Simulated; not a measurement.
CH₃Cl₃Ti, SMILES `[CH3][Ti]([Cl])([Cl])[Cl]` at its PBE0-D4/def2-TZVP geometry, where that method's forces vanish. The species carries charge 0 and has multiplicity 1.

```xyz
8

C     0.4856    0.6823   -0.7005
Ti   -0.4136   -0.5812    0.5968
Cl    0.3827   -0.0429    2.5498
Cl   -2.5431   -0.1829    0.3853
Cl    0.1690   -2.5723   -0.0619
H     0.2289    1.7078   -0.4203
H     1.5668    0.5293   -0.6407
H     0.1237    0.4599   -1.7084
```

(1) What forces (eV/Å) does B3LYP-D4/def2-TZVPP give on these atoms? (Best estimate.)

## Answers

(1) The calculation gave: 
```
C1   0.128  0.180 -0.185
Ti2  0.002  0.003 -0.003
Cl3  0.113  0.075  0.283
Cl4 -0.307  0.055 -0.028
Cl5  0.082 -0.288 -0.092
H6   0.021 -0.061 -0.024
H7  -0.066  0.015 -0.010
H8   0.027  0.020  0.060
```

B3LYP here is the variant with VWN-RPA as its local correlation; programs differ in this.

Wall-clock times of runs on this molecule (8 atoms): PBE0-D4/def2-TZVPP single point, 4.3 s; PBE0-D4/def2-TZVP vibrational analysis, 2.2 min. They ran on 4 threads of AMD EPYC 7R43. The hosts were shared with other jobs. The program was a development build.
